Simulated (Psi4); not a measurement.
ISn (SMILES [Sn+][I]), charge +1, singlet, at a GFN2-xTB geometry (such geometries of metal compounds can be far from the true shape) (core potentials on I, Sn).

Input for Psi4:
```
memory 2 GB

molecule mol {
1 1
  Sn   -0.000000   -0.000000   -1.376749
  I     0.000000    0.000000    1.298820
}

set basis def2-tzvp
set reference rks

energy('pbe0')
print_variables()
```

Task: What nuclear repulsion energy does PBE0/def2-TZVP run with Psi4 give?

Result: 108.7797 Eh

Task: What is the computed total energy (PBE0/def2-TZVP)?

Result: -511.812244 Ha

Task: Predict the number of basis functions from PBE0/def2-TZVP.

Result: 100
